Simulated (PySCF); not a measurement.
PySCF was given this input:
```python
from pyscf import gto, scf

mol = gto.Mole()
mol.atom = '''
    Ge    0.84308522    0.14531790    0.71823151
    O     1.58326785   -0.19837829   -0.89290587
    O    -0.95765044   -0.31952726    0.40706232
    C    -1.80677229    0.48485057   -0.65903253
    C    -2.95928539   -0.63468758   -1.01225392
    H     1.22957405    1.52655399    0.88997064
    H     1.19656667   -0.88384185    1.61788608
    H     1.67690039   -0.99378923   -1.35901993
    H    -1.20039057    0.43656807   -1.64099338
    H    -2.31241131    1.22892360   -0.31368050
    H    -3.53882349   -0.14813463   -1.69010022
    H    -2.36250384   -1.58745943   -1.28691336
    H    -3.45515775   -1.02947182   -0.01467747
'''
mol.basis = 'sto-3g'
mol.verbose = 4
mol.build()

mf = scf.RHF(mol)
mf.kernel()
g = mf.nuc_grad_method()
grad = g.kernel()
```

### Question
Predict the total energy from HF/STO-3G, gradient in PySCF.

### Answer
-2278.8227 Eh

### Question
Give the nuclear repulsion energy at the level HF/STO-3G, gradient.

### Answer
375.8979 Eh

### Question
Estimate the HOMO energy that HF/STO-3G, gradient returns for this input.

### Answer
-7.93 eV

### Question
What is the computed Mulliken (on the basis functions themselves) charges in atom order (HF/STO-3G, gradient)?

### Answer
Ge1 0.87, O2 -0.52, O3 -0.35, C4 -0.06, C5 -0.16, H6 -0.12, H7 -0.14, H8 0.18, H9 0.06, H10 0.08, H11 0.07, H12 0.05, H13 0.04
